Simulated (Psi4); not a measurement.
C2H3O2 (SMILES [CH2]C(=O)O), doublet (typed; the unrestricted solution is spin-contaminated), at a GFN2-xTB geometry.

Input for Psi4:
```
memory 2 GB

molecule {
0 2
  C    -1.36117832   -0.26974965    0.13237859
  C     0.00579222    0.10746035   -0.00938527
  O     0.41203326    1.24989483   -0.13701374
  O     0.85181276   -0.94705890    0.00975486
  H    -1.62384014   -1.30516767    0.23952430
  H    -2.11821760    0.49114534    0.13041341
  H     1.76360616   -0.63492926   -0.08982650
}

set basis sto-3g
set reference uhf
set puream false

energy('ccsd(t)')
print_variables()
```

Q: What does this run give for the MP2 correlation energy, total energy, nuclear repulsion energy, SCF-reference <S^2>, coupled-cluster correlation energy (without the perturbative part), number of basis functions?

A: 
```yaml
MP2 correlation energy: -0.1508 Eh
total_energy: -224.3958 Eh
nuclear_repulsion_energy: 113.9612 Eh
SCF-reference <S^2>: 1.017
coupled-cluster correlation energy (without the perturbative part): -0.2083 Eh
number_of_basis_functions: 23
```

These values belong to the state on which the SCF converged, which isn't shown to be the lowest.
